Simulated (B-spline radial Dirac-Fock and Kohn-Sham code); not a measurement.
## Binding energies of U¹⁸⁺

System: uranium as U¹⁸⁺ in the configuration [Xe] 4f14 5d6; nuclear rms radius 5.8571 fm (A = 238).

Method: Dirac-Fock ΔSCF + Breit + QED. Computed with a radial B-spline solver. No correlation. Energies are counted from the vacuum level.

All terms are in eV, carry their sign (relaxation lowers the binding energy) and add up to the binding energy; ⟨r⟩ is the mean radius of the orbital in the initial state.

```tsv
subshell	−ε (Koopmans)	relaxation	Breit	self-energy	vacuum polarisation	binding energy	⟨r⟩ (bohr)
K	116806.9	-95.22	-479.89	-341.26	85.15	115975.7	0.014
L1	22301.1	-53.52	-59.58	-55.76	13.40	22145.7	0.057
L2	21491.7	-59.30	-98.51	-4.86	1.56	21330.6	0.046
L3	17659.9	-53.28	-52.70	-5.11	-0.40	17548.4	0.056
M1	5982.8	-26.83	-11.85	-13.11	3.14	5934.1	0.147
M2	5615.7	-28.39	-19.96	-1.48	0.40	5566.3	0.138
M3	4723.1	-25.14	-9.97	-1.36	-0.12	4686.5	0.156
M4	4144.2	-28.78	-8.79	0.83	-0.14	4107.3	0.135
M5	3964.4	-27.69	-5.82	0.37	-0.13	3931.2	0.141
N1	1832.2	-8.80	-2.80	-3.50	0.84	1817.9	0.319
N2	1665.5	-8.96	-4.77	-0.33	0.10	1651.5	0.318
N3	1428.9	-7.41	-2.09	-0.31	-0.04	1419.1	0.352
N4	1161.9	-7.77	-1.56	0.24	-0.04	1152.7	0.349
N5	1117.9	-7.30	-0.84	0.13	-0.04	1109.9	0.360
N6	766.8	-8.02	-0.12	0.21	-0.03	758.9	0.348
N7	755.5	-7.78	0.20	0.17	-0.03	748.0	0.353
O1	676.6	-1.41	-0.73	-0.92	0.22	673.7	0.655
O2	606.3	-1.35	-1.17	-0.07	0.03	603.7	0.676
O3	545.5	-1.04	-0.49	-0.07	-0.01	543.9	0.738
O4,5	435.4	-0.83	-0.20	0.05	-0.01	434.4	0.814
```

For the deepest level, K (1s), the Breit terms make up -0.414 % of the binding energy, QED -0.221 % and orbital relaxation -0.082 %.

Going to the tabulated ground configuration of the next ion removes an electron from O4,5 (5d), computed at 434.4 eV. NIST lists 431 ± 3 eV as the ionisation energy of this species (theoretical), -3.37 eV from the computed value. Where a p, d or f shell is open in either ion the computed value averages over both j values and all terms, while the table refers to the lowest levels; that difference holds spin-orbit splitting (largest in heavy or highly charged ions), term energies where several electrons share open shells, and correlation, and it can reach 10 % or more.
